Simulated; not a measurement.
Consider the cleavage of the Si–Si bond: `[CH3][AlH][SiH](F)[SiH3]` + `BO` → `BO[SiH3]` + `[CH3][AlH][SiH2]F`.

Isolated molecules relaxed with PBE0-D4/def2-TZVP; ΔE leaves out vibrations. CBS: MP2 limit from def2 TZ/QZ plus the TZ coupled-cluster correction, frozen cores. This one scheme is used for every species. Functionals use def2-TZVPP. Each species was taken in one conformer, which may not be the lowest.

Question: Is it downhill or uphill in electronic energy at CCSD(T)/CBS, and by how much? (Estimate.)

Answer: Computed: Downhill: ΔE = -78.5 kJ/mol.

Question: What do these levels give: r2SCANh-D4, BHLYP-D4, RPA@PBE/def2-TZVPP, CCSD(T)/def2-SVP, MP2/def2-QZVPP, HF/CBS(def2)? (Best estimate.)

Answer: the program gave: r2SCANh-D4 -70.4, BHLYP-D4 -87.3, RPA@PBE/def2-TZVPP -80.7, CCSD(T)/def2-SVP -67.8, MP2/def2-QZVPP -86.7, HF/CBS(def2) -111.4 kJ/mol.

Largest T1 diagnostic among the species: 0.014.

The D4 term adds +3.7 kJ/mol with B3LYP and +2.3 kJ/mol with PBE0; it sums over pairs of atoms, weighted by their polarisabilities, and B3LYP, whose exchange is more repulsive, gets the larger term. In def2-TZVPP, CCSD(T) changes the Hartree–Fock value by +30.3 kJ/mol (the triples alone add +4.5 kJ/mol) and MP2 changes it by +22.8 kJ/mol. From BLYP to BHLYP (50 % exact exchange), in def2-TZVPP and without D4, ΔE moves by −18.4 kJ/mol.

B3LYP here is the variant with VWN-RPA as its local correlation; programs differ in this.

Wall times of runs on species here (5 to 13 atoms): CCSD(T)/def2-SVP single point (4 runs), 0.3 to 6 s each; r2SCANh-D4/def2-TZVPP single point (4 runs), 1.3 to 7 s each; MP2/def2-QZVPP single point (3 runs), 4.2 to 28 s each; PBE0-D4/def2-TZVP vibrational analysis (4 runs), 13 s to 3 min each. They ran on 2 to 4 threads of Arm Neoverse V2 (where recorded). Some hosts were shared, and the program was a development build.
